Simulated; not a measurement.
Program: an electronic-structure code. Geometries: PBE0-D4/def2-TZVP. ΔE: electronic, gas phase. CCSD(T)/CBS is the MP2 limit (def2-TZVPP, def2-QZVPP) plus CCSD(T) − MP2 in def2-TZVPP, frozen cores. Functionals use def2-TZVPP. def2 core potentials past Kr. For I outer-core shells are correlated without core-valence functions, which leaves a few kJ/mol of doubt a bond. Each species was taken in one conformer, which may not be the lowest.

`CC(F)[SiH2]F` + `[SiH3]OCI` → `F[SiH2]OCI` + `CC(F)[SiH3]`  (redistribution)

`CC(F)[SiH2]F`:

```xyz
11

C    -0.477   -1.321    0.188
C    -0.166    0.077    0.669
F    -1.351    0.689    1.097
Si    0.648    1.182   -0.629
F    -0.188    1.100   -1.990
H    -1.134   -1.299   -0.683
H    -0.964   -1.896    0.978
H     0.446   -1.837   -0.092
H     0.496    0.030    1.546
H     0.669    2.593   -0.180
H     2.020    0.683   -0.904
```

`[SiH3]OCI`:

```xyz
9

Si   -0.865    0.468   -0.949
O    -0.267    0.508    0.603
C     0.847   -0.158    1.022
I     0.612   -2.336    1.036
H    -1.691   -0.742   -1.168
H    -1.687    1.692   -1.075
H     0.273    0.484   -1.906
H     1.715   -0.004    0.379
H     1.063    0.087    2.058
```

`F[SiH2]OCI`:

Cartesian coordinates in Å:
```
F -0.499 -1.918 -0.803
Si 0.781 -1.008 -0.525
O 0.314 0.565 -0.473
C -0.725 1.114 0.234
I -0.477 0.996 2.398
H 1.364 -1.447 0.757
H 1.703 -1.099 -1.670
H -1.676 0.617 0.051
H -0.783 2.180 0.032
```

`CC(F)[SiH3]`:

Cartesian coordinates in Å:
```
C -0.132 0.226 1.397
C -0.138 0.670 -0.046
F 0.863 1.635 -0.230
Si 0.170 -0.731 -1.296
H 0.811 -0.261 1.656
H -0.272 1.082 2.061
H -0.944 -0.483 1.576
H -1.090 1.163 -0.279
H -0.929 -1.727 -1.177
H 1.466 -1.389 -0.987
H 0.194 -0.186 -2.676
```

| level | ΔE (eV) |
| --- | --- |
| r2SCAN-D4 | -0.20 |
| ωB97M-V | -0.20 |

Question: What does CCSD(T)/CBS give? (Estimate.)

Answer: the program gave: -0.21 eV. The listed levels differ from it by 0.01, 0.01 eV.

Largest T1 diagnostic among the species: 0.011.

CCSD(T)/CBS has its own doubt, a few kJ/mol and more with outer-core shells, so smaller differences from it don't rank the levels.

Wall times of runs on species here (9 to 11 atoms): PBE0-D4/def2-TZVPP single point (4 runs), 2.3 to 4.3 s each on 2 to 4 threads; r2SCAN-D4/def2-TZVPP single point (4 runs), 3.6 to 7.5 s each on 2 to 4 threads; B97M-V/def2-TZVPP single point, 15 s on 2 threads; MP2/def2-QZVPP single point (4 runs), 16 to 36 s each on 2 to 4 threads; CCSD(T)/def2-TZVPP single point (4 runs), 2.2 to 7.9 min each on 2 to 4 threads; PBE0-D4/def2-TZVP vibrational analysis, 3.2 min on 2 threads. They ran on various Arm Neoverse and Intel Xeon processors. The hosts were shared with other jobs. The program was a development build.
